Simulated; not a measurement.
Results of a calculation; reference values are marked as such.
Task: Isoelectronic series with 36 electrons, each ion in its NIST ground configuration. Code: a radial shooting solver on a logarithmic mesh with Libxc functionals. Model: scalar-relativistic Kohn-Sham, PBE, spin-polarised, spherical densities, point nucleus. Total energies (hartree) and mean radii <r> (bohr):

ion,configuration,E (hartree),4p,4s,3d
Kr,[Kr],-2790.26526,1.946,1.572,0.5559
Mo6+,[Kr],-4040.88210,1.153,1.064,0.4140
Rh9+,[Kr],-4762.22432,0.9805,0.9223,0.3681
Cd12+,[Kr],-5548.59214,0.8565,0.8152,0.3316
Sb15+,[Kr],-6400.95567,0.7619,0.7309,0.3018
Xe18+,[Kr],-7320.42515,0.6870,0.6625,0.2770
La21+,[Kr],-8308.2489,0.6258,0.6058,0.2560
Nd24+,[Kr],-9365.8189,0.5747,0.5577,0.2380
Eu27+,[Kr],-10494.6820,0.5314,0.5165,0.2223
Dy30+,[Kr],-11696.5538,0.4941,0.4806,0.2086
Tm33+,[Kr],-12973.3379,0.4616,0.4490,0.1964
Re39+,[Kr],-15760.3397,0.4077,0.3960,0.1758
Pt42+,[Kr],-17275.5381,0.3850,0.3734,0.1670
Tl45+,[Kr],-18875.6877,0.3646,0.3529,0.1590
Po48+,[Kr],-20564.1017,0.3462,0.3342,0.1518
Fr51+,[Kr],-22344.5297,0.3294,0.3170,0.1451
Th54+,[Kr],-24221.2419,0.3140,0.3011,0.1390
Np57+,[Kr],-26199.1385,0.2999,0.2864,0.1333
Cm60+,[Kr],-28283.8917,0.2868,0.2727,0.1281
Es63+,[Kr],-30482.1356,0.2748,0.2599,0.1232

Estimate the row of Hf36+ ([Kr]).

Result: E (hartree) -14327.1487; 4p 0.4330; 4s 0.4210; 3d 0.1855.

Run times: 21 timed runs behind this took 0.14 to 0.2 s of wall time each (median 0.16 s), on one thread (processor not recorded).
